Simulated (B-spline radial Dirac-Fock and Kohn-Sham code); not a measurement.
## Kohn-Sham estimates against Dirac-Fock for the levels of Lr²⁺

System: Lr²⁺, configuration [Rn] 5f14 7s1.

The density-functional columns are spherical, spin-unpolarised Dirac-Kohn-Sham results without Breit or QED terms: −ε is minus the orbital energy of the initial state and ΔSCF the difference of two total energies. The reference in the last column comes from ΔSCF Dirac-Fock with Breit, self-energy and vacuum polarisation, finite nucleus, configuration average. All numbers are from an atomic code on a B-spline grid, in eV; a selection of levels is shown. The Kohn-Sham columns are given as differences from the reference. For the 1s level of heavy atoms much of the gap between ΔSCF and the reference is the Breit and QED part, -1104.4 eV here; for other levels the error of the functional can be larger.

```
level  PBE −ε − DF  PBE ΔSCF − DF  LDA −ε − DF  LDA ΔSCF − DF  Dirac-Fock
    K       +287.9        +1231.2       +179.6        +1118.5    152979.6
   L1       -160.1          +22.6       -179.2           +3.8     30114.6
   L2        -68.3         +177.6        -78.6         +167.4     29125.3
   L3       -153.4          +19.8       -156.5          +16.9     22380.4
   M1       -123.1          -69.3       -128.2          -74.3      7957.1
   M2        -94.4          -35.0        -96.8          -37.3      7504.0
   M3       -102.6          -54.9       -103.1          -55.3      5892.8
   M4        -77.1          -18.4        -76.8          -18.1      5200.8
   M5        -81.7          -26.7        -81.4          -26.2      4901.9
   N1        -75.0          -52.4        -77.2          -54.5      2207.5
   N2        -63.3          -40.3        -64.2          -41.2      1995.1
   N3        -62.0          -42.2        -62.7          -42.8      1548.5
   N4        -46.6          -26.3        -46.6          -26.2      1217.5
   N5        -46.3          -26.8        -46.2          -26.6      1139.6
   N6        -25.0           -3.9        -24.4           -3.3       702.6
   N7        -25.5           -4.8        -25.0           -4.2       681.1
   O1        -31.4          -20.0        -31.0          -19.6       542.2
   O2        -25.6          -14.5        -24.9          -13.7       451.7
   O3        -27.6          -17.4        -27.7          -17.5       335.4
   O4        -18.1           -8.3        -17.9           -8.2       202.1
   O5        -18.0           -8.5        -18.0           -8.4       184.7
   O6         -5.2           +3.0         -4.9           +3.3       34.62
   O7         -5.3           +2.8         -5.0           +3.1       32.05
   P2         -6.5           +0.7         -6.0           +1.2       67.18
   P3         -5.4           +1.0         -5.0           +1.4       47.49
   Q1         -2.4           +1.3         -2.0           +1.5       20.58
```

For the outermost level NIST gives 21.8 ± 0.04 eV (theoretical); the differences from it are PBE −ε -3.59, PBE ΔSCF +0.03, LDA −ε -3.22, LDA ΔSCF +0.32, Dirac-Fock -1.22 eV.

Values without a named source are computed, but for edge energies of neutral atoms, which are taken from tables.

Cost: one of the runs behind this took 17 s of wall time on one thread of Intel Xeon Platinum 8375C (Ice Lake). The host was shared, so the time is rough.
